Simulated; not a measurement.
Computed with an electronic-structure code on PBE0-D4/def2-TZVP structures; ΔE is electronic, products minus reactants. CBS: MP2 limit from def2 TZ/QZ plus the TZ coupled-cluster correction, frozen cores. DFT in def2-TZVPP. Each species was taken in one conformer, which may not be the lowest. Close contacts that the SMILES don't draw, and that count in the energies: S···B 2.14 Å in `BC(=N)CS`.

`BC(=N)CS` + `C=C(F)[SiH3]` → `B/C=C(\F)[SiH3]` + `N=CCS`  (formal exchange of groups at a B–C bond)

`BC(=N)CS`:

```xyz
11

B    -1.302    0.523    0.110
C     0.274    0.695   -0.094
N     0.952    1.638   -0.592
C     0.783   -0.654    0.387
S    -0.798   -1.553    0.163
H    -1.683    0.687    1.242
H    -2.089    0.733   -0.768
H     1.952    1.423   -0.609
H     0.972   -0.659    1.464
H     1.621   -1.115   -0.138
H    -0.683   -1.718   -1.166
```

`C=C(F)[SiH3]`:

Z-matrix (Å, degrees):
```
Si
C 1 1.877
H 1 1.485 2 109.8
H 1 1.485 2 109.8 3 119.7
H 1 1.483 2 107.6 3 -120.1
F 2 1.354 1 114.2 3 -59.8
C 2 1.323 1 126.7 3 120.2
H 7 1.084 2 121.6 1 180.0
H 7 1.082 2 119.7 1 -0.0
```

`B/C=C(\F)[SiH3]`:

Cartesian coordinates in Å:
```
B -0.012 -0.119 2.330
C 0.263 0.296 0.880
C -0.251 -0.310 -0.200
F -1.073 -1.361 -0.060
Si 0.044 0.144 -2.010
H 0.497 0.488 3.227
H -0.729 -1.041 2.575
H 0.915 1.135 0.648
H -1.258 0.478 -2.641
H 0.959 1.309 -2.043
H 0.645 -1.020 -2.707
```

`N=CCS`:

Z-matrix (Å, degrees):
```
C
C 1 1.492
S 1 1.816 2 111.7
H 1 1.090 2 109.2 3 117.5
H 1 1.092 2 111.4 3 -122.4
N 2 1.262 1 120.9 3 -118.8
H 2 1.099 1 115.4 3 60.4
H 3 1.343 1 97.0 2 -75.2
H 6 1.019 2 111.1 1 179.4
```

CCSD(T)/CBS gives -0.15 eV.

Question: Another level gave -0.07 eV. Which?
A. CCSD/def2-TZVPP
B. ωB97M-V/def2-TZVPP
C. PBE0/def2-TZVPP
D. PBE/def2-TZVPP

Answer: C. PBE0 -0.07, ωB97M-V -0.14, CCSD/def2-TZVPP -0.24, PBE 0.00 eV.

Largest T1 diagnostic among the species: 0.013.

In def2-TZVPP, CCSD(T) changes the Hartree–Fock value by +0.46 eV (the triples alone add +0.07 eV) and MP2 changes it by +0.49 eV. The D4 term adds +0.06 eV with B3LYP and +0.03 eV with PBE0; it sums over pairs of atoms, weighted by their polarisabilities, and B3LYP, whose exchange is more repulsive, gets the larger term. From PBE to PBE0 (25 % exact exchange), in def2-TZVPP and without D4, ΔE moves by −0.06 eV.

B3LYP here is the variant with VWN-RPA as its local correlation; programs differ in this.

CCSD(T)/CBS has its own doubt, a few kJ/mol and more with outer-core shells, so smaller differences from it don't rank the levels.

Wall-clock times of runs on species here (9 to 11 atoms): PBE0-D4/def2-TZVPP single point (4 runs), 2.3 to 3.3 s each on 2 to 4 threads; B97M-V/def2-TZVPP single point (2 runs), 7.5 to 11 s each on 2 threads; wB97M-V/def2-TZVPP single point (4 runs), 9.5 to 14 s each on 2 to 4 threads; PBE0-D4/def2-TZVP relaxation (4 runs), 20 to 44 s each on 2 to 4 threads; CCSD(T)/def2-TZVPP single point (4 runs), 56 s to 2.3 min each on 2 to 4 threads; PBE0-D4/def2-TZVP vibrational analysis (2 runs), 94 s to 2 min each on 2 threads. They ran on various Arm Neoverse and Intel Xeon processors. The hosts were shared with other jobs. The program was a development build.
